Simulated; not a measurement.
All-electron atom: neutral oganesson in [Rn] 5f14 6d10 7s2 7p6 (a chosen configuration; the ground configuration is not known). Calculated with a radial shooting solver on a logarithmic mesh with Libxc functionals: non-relativistic Kohn-Sham, TPSS, spin-polarised, spherical densities, point nucleus; meta-GGA in the generalised Kohn-Sham scheme; relativity is left out, which matters for an element this heavy.

Local quantities along the radius. ELF = 1/(1 + alpha^2) is the electron localisation function; alpha = (tau - tau_W)/tau_unif compares the Pauli kinetic energy density with that of the uniform gas (summed over spins).

| r (bohr) | ELF | alpha |
|---|---|---|
| 0.0005003 | 0.999 | 0.02483 |
| 0.0005872 | 0.999 | 0.02553 |
| 0.0006835 | 0.999 | 0.02632 |
| 0.0008021 | 0.999 | 0.02732 |
| 0.0009413 | 0.999 | 0.02856 |
| 0.001105 | 0.999 | 0.03008 |
| 0.001286 | 0.999 | 0.03187 |
| 0.001509 | 0.999 | 0.03421 |
| 0.001771 | 0.999 | 0.03719 |
| 0.002078 | 0.998 | 0.04103 |
| 0.002419 | 0.998 | 0.04575 |
| 0.002839 | 0.997 | 0.05233 |
| 0.003332 | 0.996 | 0.06126 |
| 0.00391 | 0.995 | 0.07368 |
| 0.004552 | 0.992 | 0.09038 |
| 0.005342 | 0.987 | 0.1160 |
| 0.006268 | 0.977 | 0.1549 |
| 0.007356 | 0.956 | 0.2157 |
| 0.008564 | 0.914 | 0.3067 |
| 0.01005 | 0.826 | 0.4585 |
| 0.01179 | 0.677 | 0.6915 |
| 0.01384 | 0.499 | 1.003 |
| 0.01624 | 0.372 | 1.298 |
| 0.01891 | 0.340 | 1.393 |
| 0.02219 | 0.399 | 1.226 |
| 0.02604 | 0.526 | 0.9489 |
| 0.03056 | 0.646 | 0.7404 |
| 0.03557 | 0.695 | 0.6618 |
| 0.04174 | 0.663 | 0.7135 |
| 0.04899 | 0.548 | 0.9077 |
| 0.05749 | 0.426 | 1.161 |
| 0.06692 | 0.405 | 1.212 |
| 0.07853 | 0.503 | 0.9943 |
| 0.09216 | 0.622 | 0.7799 |
| 0.1082 | 0.636 | 0.7562 |
| 0.1259 | 0.519 | 0.9626 |
| 0.1478 | 0.384 | 1.268 |
| 0.1734 | 0.437 | 1.136 |
| 0.2035 | 0.621 | 0.7819 |
| 0.2369 | 0.703 | 0.6508 |
| 0.278 | 0.579 | 0.8520 |
| 0.3262 | 0.290 | 1.565 |
| 0.3828 | 0.316 | 1.470 |
| 0.4492 | 0.623 | 0.7773 |
| 0.523 | 0.716 | 0.6291 |
| 0.6137 | 0.590 | 0.8342 |
| 0.7202 | 0.364 | 1.322 |
| 0.8452 | 0.364 | 1.323 |
| 0.9839 | 0.579 | 0.8525 |
| 1.155 | 0.684 | 0.6798 |
| 1.355 | 0.563 | 0.8816 |
| 1.59 | 0.336 | 1.405 |
| 1.851 | 0.282 | 1.594 |
| 2.172 | 0.486 | 1.029 |
| 2.549 | 0.740 | 0.5932 |
| 2.992 | 0.814 | 0.4773 |
| 3.483 | 0.776 | 0.5374 |
| 4.087 | 0.620 | 0.7834 |
| 4.796 | 0.352 | 1.356 |
| 5.628 | 0.123 | 2.668 |
| 6.552 | 0.029 | 5.780 |
| 7.689 | 0.004 | 15.48 |
| 9.023 | 0.000 | 51.05 |

On this mesh the ELF has minima near r = 0.019, 0.067, 0.15, 0.33, 0.85, 1.9 bohr, which separate the shells, and maxima near 0.036 (0.70), 0.11 (0.64), 0.24 (0.70), 0.52 (0.72), 1.2 (0.68), 3.0 (0.81).

Self-consistent cycle (total energy in hartree, residual of the potential): 1: -46324.44479, 1e+01; 2: -46327.94393, 6e+00; 3: -46328.66755, 1e+00; 4: -46328.67366, 9e-02; 5: -46328.67448, 4e-03; 6: -46328.67448, 8e-04; 7: -46328.67448, 5e-04; 8: -46328.67448, 5e-05; 9: -46328.67448, 8e-06.

Run time: the run behind this took 0.25 s (wall time) on one thread (processor not recorded).
